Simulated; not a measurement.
A set of 12 reactions (group exchange), with CCSD(T)/CBS values in kJ/mol:

```csv
reaction,ΔE
`[NH2][Zn][OH]` + BH₃ → `[BH2][Zn][OH]` + NH₃,17.8
`[CH3][Mg][Br]` + `F[SiH](F)[GeH3]` → `C[Si](F)(F)[GeH3]` + `[MgH][Br]`,-20.7
`O=CB[SiH3]` + `C=CF` → `C=C(F)B[SiH3]` + `C=O`,-29.2
`C[S][GeH3]` + `[CH3][GeH3]` → `C[CH2][GeH3]` + `[SH][GeH3]`,-3.5
`C/C=C/C(C)C` + `[OH][InH][Cl]` → `[CH3][In]([OH])[Cl]` + `C/C=C/CC`,-24.2
`CCCOC(=O)OC` + `Clc1ccccc1` → `COC(=O)c1ccc(Cl)cc1` + `CCCO`,12.0
`O[SiH](F)[SiH2]Br` + `BOC` → `BOC[SiH2]Br` + `O[SiH2]F`,2.2
`C=CBCl` + `C=C` → `C=CBC=C` + HCl,74.0
`C=CC[SiH3]` + `CNBF` → `CNB(F)[SiH3]` + `C=CC`,17.9
`[SiH3]N[SiH2][SeH]` + `SC1CO1` → `[SeH]C1CO1` + `[SiH3]N[SiH2]S`,5.4
`[AlH2][NH][SiH2]O[SiH3]` + CH₃NH₂ → `NC[SiH2][NH][AlH2]` + `O[SiH3]`,137.2
`[CH3][AlH][Se]C` + `O[SiH2]F` → `C[Se][SiH](O)F` + `[CH3][AlH2]`,60.2
```

Gas-phase electronic energies from the program, PBE0-D4/def2-TZVP geometries. CCSD(T)/CBS is the MP2 limit (def2-TZVPP, def2-QZVPP) plus CCSD(T) − MP2 in def2-TZVPP, frozen cores. This one scheme is used for every species. Double bonds are as drawn, so ΔE can hold a change between cis and trans. DFT in def2-TZVPP. B3LYP here is the variant with VWN-RPA as its local correlation; programs differ in this. Elements past krypton have def2 core potentials. For Br, Ge, In, Mg, Se outer-core shells are correlated without core-valence functions, which leaves a few kJ/mol of doubt a bond. Scalar relativity is left out up to krypton. One conformer a species, not always the lowest.

(1) Give the mean, mean absolute and largest difference (level minus CCSD(T)/CBS, kJ/mol) for: PBE0-D4, B3LYP-D4, ωB97X-V, ωB97M-V, B2PLYP, PBE, r2SCAN, HF/def2-TZVPP, SCS-MP2/def2-TZVPP, CCSD/def2-TZVPP, HF/def2-QZVPP, MP2/def2-QZVPP, HF/CBS(def2), CCSD/CBS(def2). (An estimate is asked.)

The largest T1 diagnostic in the set is 0.021, for `O=CB[SiH3]` (customary mark 0.02).

CCSD(T)/CBS is a level of theory with its own doubt, and the functionals carry their triple-zeta basis error, so these figures describe this set and don't rank the functionals.

## Answers

(1) The program gave:
```csv
level,mean,mean absolute,largest
PBE0-D4,-1.3,5.4,11.8
B3LYP-D4,-0.6,3.0,-7.6
ωB97X-V,-0.2,3.9,-10.9
ωB97M-V,-1.0,3.7,-9.8
B2PLYP,0.6,1.9,3.8
PBE,-1.2,7.3,16.3
r2SCAN,0.7,4.7,10.9
HF/def2-TZVPP,2.9,8.7,22.5
SCS-MP2/def2-TZVPP,0.4,3.6,8.6
CCSD/def2-TZVPP,-0.5,2.7,-5.2
HF/def2-QZVPP,3.3,8.9,24.1
MP2/def2-QZVPP,0.6,3.2,8.1
HF/CBS(def2),3.4,9.0,24.4
CCSD/CBS(def2),0.2,1.2,3.5
```

Wall times of runs on species here (2 to 18 atoms): PBE0-D4/def2-TZVPP single point (47 runs), 0.2 to 12 s each on 2 to 4 threads, plus one NVIDIA H100 GPU for 4 of the runs; wB97X-V/def2-TZVPP single point (47 runs), 0.6 to 16 s each on 2 to 4 threads, plus one NVIDIA H100 GPU for 4 of the runs; MP2/def2-QZVPP single point (36 runs), 4.3 to 38 s each on 2 to 4 threads, plus one NVIDIA H100 GPU for 5 of the runs; PBE0-D4/def2-TZVP vibrational analysis (36 runs), 1.5 s to 3.1 min each on 2 to 4 threads, plus one NVIDIA H100 GPU for one of the runs. They ran on various AMD EPYC, Arm Neoverse and Intel Xeon processors (where recorded). Some hosts and some GPUs were shared with other jobs. The program was a development build.
